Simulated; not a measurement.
The numbers below are computed, except where a source is named.
All-electron atom: Lr58+ in [Kr] 4d9. Code: a radial shooting solver on a logarithmic mesh with Libxc functionals. Model: non-relativistic Kohn-Sham, LB94 model potential, spin-polarised, spherical densities, point nucleus; open shells are filled with parallel spins first (spin-orbit coupling, left out, can overturn this in heavy ions); relativity is left out, which matters for an element this heavy. Some entries of the table are withheld. Estimate them.

orbital,occ.,eigenvalue (eV),<1/r> (bohr^-1),<r^2> (bohr^2)
1s down,1,-130395.6,102.5,0.0002870
1s up,1,-130395.5,102.5,0.0002870
2s up,1,-25725.58,24.43,0.004365
2s down,1,-25724.68,24.43,0.004365
2p up,3,-25084.50,24.49,0.003194
2p down,3,-25084.01,24.49,0.003194
3s up,1,-8953.918,9.858,0.02516
3s down,1,-8953.910,9.857,0.02516
3p up,3,-8642.519,9.825,0.02278
3p down,3,-8642.236,9.824,0.02278
3d up,5,-8063.843,9.756,0.01702
3d down,5,-8062.835,9.755,0.01703
4s up,1,-4244.041,4.933,0.09572
4s down,1,-4241.373,4.933,0.09573
4p up,3,-4096.279,4.891,(1)
4p down,3,-4093.642,4.891,(2)
4d up,5,-3829.872,4.808,0.08577
4d down,4,-3827.513,4.809,0.08575

Answer. 
(1) 4p up <r^2> (bohr^2): 0.09318
(2) 4p down <r^2> (bohr^2): 0.09319

Timing: the run behind this needed 0.19 s of wall time on one thread (processor not recorded).
